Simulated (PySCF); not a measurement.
**Telling isomers of C$_{4}$H$_{5}$F$_{3}$ apart by NMR**

[PySCF: J couplings at B3LYP/pcJ-1 (spin–dipole term left out of most H,H and C,H couplings); NMR shieldings at PBE0/pcSseg-1/GIAO; GFN2-xTB structure; no solvent model; non-relativistic Hamiltonian; one conformer; one averaged value for each set of equivalent atoms]

References, each an isolated molecule treated in the same way: TMS for 1H (σref 31.72), 13C (σref 186.93). Multiplet labels drop J under 1 Hz and among equivalent protons, and merge close values. Unscaled 3J(H,H) run several per cent high. Splittings of carbon signals by F and P are missing where no couplings were computed. Where no couplings were computed, multiplicities follow the n + 1 count of equivalent neighbours, and m marks all less simple cases (inequivalent or close neighbours, rings, F or P nearby). One-bond C–F couplings are unscaled and too large by tens of Hz. Shifts are as computed. Against solution values, carbons near 30 ppm lie about +3 ppm off and those near 130 ppm about +5 ppm. Of 1211 compounds with measured shifts, 218 miss one by over three times the rms of a fit or turn the order of signals round; such compounds aren't used in these exercises.

(1) Tabulate the signals of `C[C@]1(F)CC1(F)F`, `FC(F)(F)C1CC1`, `C/C=C\C(F)(F)F`, `C=C(C)C(F)(F)F` and their relative energies.

(2) What is the quickest way to tell C[C@]1(F)CC1(F)F from FC(F)(F)C1CC1?

(3) What is the quickest way to tell C[C@]1(F)CC1(F)F from C/C=C\C(F)(F)F?

(4) What is the quickest way to tell C/C=C\C(F)(F)F from C=C(C)C(F)(F)F?

Results:

(1) 
```json
{"SMILES": "C[C@]1(F)CC1(F)F", "carbon types": "2×C 1×CH2 1×CH3", "δC": "118.1, 81.2, 24.2, 18.6", "δH": "1.73 (dt, 3H), 1.68 (m, 1H), 1.08 (m, 1H)", "E rel. (kcal/mol)": "23.4"}
{"SMILES": "FC(F)(F)C1CC1", "carbon types": "1×C 1×CH 2×CH2", "δC": "136.1, 16.5, 4.3", "δH": "1.37 (tqt, 1H), 0.83 (m, 2H), 0.70 (m, 2H)", "E rel. (kcal/mol)": "2.0"}
{"SMILES": "C/C=C\\C(F)(F)F", "carbon types": "1×C 2×CH 1×CH3", "δC": "150.3, 132.6, 129.0, 19.3", "δH": "6.46 (dq, 1H), 5.91 (dqq, 1H), 2.14 (ddq, 3H)", "E rel. (kcal/mol)": "2.0"}
{"SMILES": "C=C(C)C(F)(F)F", "carbon types": "2×C 1×CH2 1×CH3", "δC": "144.7, 132.9, 124.6, 19.4", "δH": "5.98 (m, 1H), 5.63 (m, 1H), 2.11 (s, 3H)", "E rel. (kcal/mol)": "0.0"}
```

Energies are electronic energies at PBE0/pcSseg-1 on these geometries, without zero-point or thermal terms, each for the one conformer computed, which needn't be the lowest.

(2) Count the carbon signals: 4 against 3. The first has a methyl carbon (CH3) at 18.6 ppm, the second a three-membered-ring carbon (CH) at 16.5 ppm. Their most deshielded carbons lie at 118.1 and 136.1 ppm.

(3) Both give the same number of carbon signals, but DEPT or the intensities differ. The first has a three-membered-ring carbon (CH2) at 24.2 ppm, the second an alkene CH at 150.3 ppm. Their most deshielded carbons lie at 118.1 and 150.3 ppm. In the proton spectra the most deshielded non-exchanging signals are 1.73 (dt, J = 18.6, 2.4 Hz, 3H) and 6.46 (dq, J = 12.5, 8.4 Hz, 1H).

(4) Both give the same number of carbon signals, but DEPT or the intensities differ. The first has an alkene CH at 150.3 ppm, the second a terminal =CH2 carbon at 124.6 ppm. Their most deshielded carbons lie at 150.3 and 144.7 ppm. In the proton spectra the most deshielded non-exchanging signals are 6.46 (dq, J = 12.5, 8.4 Hz, 1H) and 5.98 (m, 1H).

Wall-clock times with 12 atoms in the input: PBE0/pcSseg-1 NMR shielding (4 runs), 11 to 14 s each; B3LYP/pcJ-1 indirect spin-spin coupling (3 runs), 32 to 52 s each. They ran on one thread of Arm Neoverse V2 (where recorded). This isn't a like-for-like benchmark. Some hosts were shared with other jobs.
